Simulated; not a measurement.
Input (PBE0/def2-TZVP):

Input:
```yaml
crystal:
  periodic: [false, false, false]
  atoms:
    - {symbol: Zr, position_ang: [0.03092102, 0.00708016, 0.03178002]}
    - {symbol: H, position_ang: [-0.35990742, -1.72709983, -0.53389875]}
    - {symbol: H, position_ang: [-0.87693353, 1.44389343, -0.73730210]}
basis:
  gaussian:
    orbitals: def2-TZVP
hamiltonian:
  xc: {name: PBE0}
magnetization: {spin_polarized: true, initial_magnetization: 2}
relax: {f_tol: 0.003, max_steps: 100}
```

Output:

```
Functional definition: PBE0
integrals: 0.01 GiB planned
490 factors; integrals over basis functions are off by at most 1.3e-4 eV
mean field: 0.15 GiB planned
mean field evaluation 1: about -1306.9616 eV, gradient 1.3e1 eV
mean field evaluation 2: about -1307.6389 eV, gradient 1.1e1 eV
mean field evaluation 4: about -1308.3171 eV, gradient 5.3e-1 eV
mean field evaluation 8: about -1308.3263 eV, gradient 9.8e-2 eV
mean field evaluation 16: about -1308.3428 eV, gradient 1.6e-2 eV
mean field evaluation 32: about -1308.8701 eV, gradient 6.4e-6 eV
mean field evaluation 64: about -1308.8092 eV, gradient 1.5e-3 eV
mean field -1308.87005923 eV, -48.1000874927 hartree, gradient 3.0e-8 eV, S^2 2.006769; 6 other end points of the search recorded, 0 dependent functions left out
the calculation of the forces begins
reference -1308.87009594 eV, -48.1000888417 hartree; 8, 6 occupied and 44, 46 virtual orbitals, 490 factors
relax step   1: F+E_penalty+E_count = -1308.87005923 eV  Δ(F+E_penalty+E_count) = +0.000e0 eV  max|allowed force component| = 5.277e-2 eV/Å  Δτ_max = 0.0000 Å  (331 SCF iters, accepted)
these checks for a lower state are left out or cut short: starts, cluster_reference, orbital_swaps, neighbouring_geometries, increment
integrals: 0.01 GiB planned
490 factors; integrals over basis functions are off by at most 1.3e-4 eV
mean field: 0.15 GiB planned
mean field -1308.86987972 eV, -48.1000808957 hartree, gradient 2.7e-6 eV, S^2 2.006611; 0 other end points of the search recorded, 0 dependent functions left out
the calculation of the forces begins
reference -1308.86991638 eV, -48.1000822431 hartree; 8, 6 occupied and 44, 46 virtual orbitals, 490 factors
relax step   2: F+E_penalty+E_count = -1308.86987972 eV  Δ(F+E_penalty+E_count) = +1.795e-4 eV  max|allowed force component| = 6.626e-2 eV/Å  Δτ_max = 0.0186 Å  (56 SCF iters, rejected (line search))
these checks for a lower state are left out or cut short: starts, cluster_reference, orbital_swaps, neighbouring_geometries, increment
integrals: 0.01 GiB planned
490 factors; integrals over basis functions are off by at most 1.3e-4 eV
mean field: 0.15 GiB planned
mean field evaluation 96: about -1308.8704 eV, gradient 2.1e-2 eV
mean field -1308.87042129 eV, -48.1001007981 hartree, gradient 1.5e-6 eV, S^2 2.006696; 0 other end points of the search recorded, 0 dependent functions left out
the calculation of the forces begins
reference -1308.87045798 eV, -48.1001021463 hartree; 8, 6 occupied and 44, 46 virtual orbitals, 490 factors
relax step   3: F+E_penalty+E_count = -1308.87042129 eV  Δ(F+E_penalty+E_count) = -3.621e-4 eV  max|allowed force component| = 7.294e-4 eV/Å  Δτ_max = 0.0089 Å  (56 SCF iters, accepted)
integrals: 0.01 GiB planned
490 factors; integrals over basis functions are off by at most 1.3e-4 eV
mean field: 0.15 GiB planned
mean field evaluation 128: about -1306.9499 eV, gradient 1.3e1 eV
mean field evaluation 160: about -1308.8239 eV, gradient 1.8e0 eV
mean field -1308.87042129 eV, -48.1001007981 hartree, gradient 1.5e-6 eV, S^2 2.006696; 7 other end points of the search recorded, 0 dependent functions left out
the calculation of the forces begins
reference -1308.87045798 eV, -48.1001021463 hartree; 8, 6 occupied and 44, 46 virtual orbitals, 490 factors
Total energy: -1308.87045798 eV, -48.1001021463 hartree
Atom 0 at     0.032446     0.007429     0.033348 Å, force    -0.000321    -0.000074    -0.000330 eV/Å
Atom 1 at    -0.362082    -1.718613    -0.535238 Å, force     0.000274    -0.000656     0.000210 eV/Å
Atom 2 at    -0.876284     1.435058    -0.737530 Å, force     0.000048     0.000729     0.000121 eV/Å
Dipole moment:     0.370715     0.084885     0.381013 e Å
```

The spin state was set by rule; other spins were not relaxed.
